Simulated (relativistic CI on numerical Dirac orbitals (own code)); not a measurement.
## Fr20+: sensitivity of the levels to the model

Base calculation: Dirac-Coulomb-Breit CI, orbitals from a KLI potential per configuration, QED by a radiative potential, unscaled Slater integrals.

Configurations in the expansion (outside the closed core [Kr] 4d10): 4f14 5s2 5p5, 4f14 5s 5p6, 4f14 5s2 5p4 5d, 4f14 5s 5p5 5d, 4f14 5s2 5p4 5f, 4f13 5s2 5p6, 4f14 5s 5p5 5f, 4f14 5s2 5p4 5g, 4f14 5s2 5p4 6s, 4f14 5p6 5d, 4f14 5s 5p4 5d2, 4f14 5s 5p5 5g, 4f14 5p5 5d2, 4f14 5p4 5d3, 4f14 5p4 5d2 5f, 4f13 5p6 5d2. Double excitations out of closed p, d and f shells are left out; levels of such configurations are missing from the list, as are those of other unlisted configurations, and high levels can miss mixing partners. These lack a partner that the ground configuration has and come out too high: 4f14 5s2 5p4 5g, 4f14 5s2 5p4 6s.

Variants: (1) Breit term removed; (2) one mean potential for all configurations. Shifts of the energy above 4f14 5s2 5p5 2P°_3/2, in cm⁻¹, for the lowest level and the first level of each name with at least 55 % of one term (blank where a level changes its place among those of its configuration and J or its character, or is not in the variant):

| Level | Base | Δ(1) | Δ(2) |
| --- | --- | --- | --- |
| 4f14 5s2 5p5 2P°_3/2 | 0 | 0 | 0 |
| 4f14 5s2 5p5 2P°_1/2 | 349738 | +3819 | -168 |
| 4f14 5s2 5p4 5d 2D_3/2 | 719556 | +1630 | -537 |
| 4f14 5s2 5p4 5d 4F_9/2 | 728856 | +2797 | -498 |
| 4f14 5s 5p6 2S_1/2 | 840183 | +1995 | -199 |
| 4f14 5s2 5p4 5d 4D_1/2 | 986992 | +5403 | -383 |
| 4f14 5s2 5p4 5d 2G_7/2 | 1033948 | +5518 | -423 |
| 4f14 5s2 5p4 5d 2G_9/2 | 1090130 | +6658 | -402 |
| 4f13 5s2 5p6 2F°_7/2 | 1249016 | -5452 | +17832 |
| 4f13 5s2 5p6 2F°_5/2 | 1309913 | -3267 | +18975 |
| 4f14 5s 5p5 5d 4P°_1/2 | 1470962 | +2363 | -456 |
| 4f14 5s 5p5 5d 4F°_9/2 | 1517240 | +3816 | -561 |
| 4f14 5s2 5p4 6s 4P_5/2 | 1520967 | +1928 | -616 |
| 4f14 5s2 5p4 6s 2P_3/2 | 1532958 | +1960 | -443 |

At this charge energies of transitions that change n are usually good to better than 1 %, and those within a shell (Δn = 0) to a few per cent.

Ionisation energy from the two ground configurations alone: base 539.239 eV; Breit term removed 539.718 eV. The NIST ASD value (theoretical) is 560 eV. The gap of more than 2 % comes from missing correlation, or from a tabulated value that is itself an estimate.

LS names give the leading component of a level, which can be under half, so a name can repeat, a term be missing and a line seem to break the LS rules.

Timing: 3 timed runs behind this took 2.4 to 3.6 s of wall time each, on one thread of Intel Xeon Platinum 8259CL (Skylake/Cascade Lake). The hosts were shared with other jobs.
